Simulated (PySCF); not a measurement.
## Dipole response of Ra(74+) (radium, charge +74)

[Ne] 3s2 3p2, high-spin 3P determinant. Computed with PySCF 2.14 in an uncontracted even-tempered set (17 s from 25 bohr⁻², ratio 2.5; 12 p from 32 bohr⁻², ratio 2.5; 4 d from 120 bohr⁻², ratio 2.7; 4 f from 180 bohr⁻², ratio 2.7), with the spin-free X2C one-electron Hamiltonian (Gaussian nucleus). Coupled (time-dependent) response in atomic units; α is the mean over directions.

```tsv
method	mean α (bohr³)	α xx, yy, zz	C₆ (like pair)	S(−4)
UHF	0.0007804	0.001009, 0.0006662, 0.0006662	1.803e-05	6.420e-07
PBE0	0.0007741	0.001002, 0.0006602, 0.0006602	1.782e-05	6.326e-07
```

S(−4) is the Cauchy moment in α(ω) = α(0) + S(−4) ω² + …

Spin-orbit coupling is absent.

α(iu) at UHF:

```
u (hartree)  α(iu) (bohr³)
          0      0.0007804
       4.00      0.0007703
       8.00      0.0007417
       16.0      0.0006477
       24.0      0.0005390
       32.0      0.0004411
       40.0      0.0003618
       60.0      0.0002335
       80.0      0.0001656
        120      0.0001028
        200      5.975e-05
```

A single London oscillator, α(iu) = α/(1 + u²/ω²), gives C₆ = (3/4) ω α². Matching the computed C₆ needs ω = 4 × 1.803e-05 / (3 × 0.0007804²) = 39.5 hartree.

For an ion, C₆ is the dispersion term alone; charge-induced terms of lower order in 1/R come first.

The components differ because the open shell of this determinant is not spherical; for a pure term their mean is the scalar polarisability.

Spin-orbit coupling is strong in this species (close to jj coupling), so the high-spin LS determinant is a model state, not a physical level.
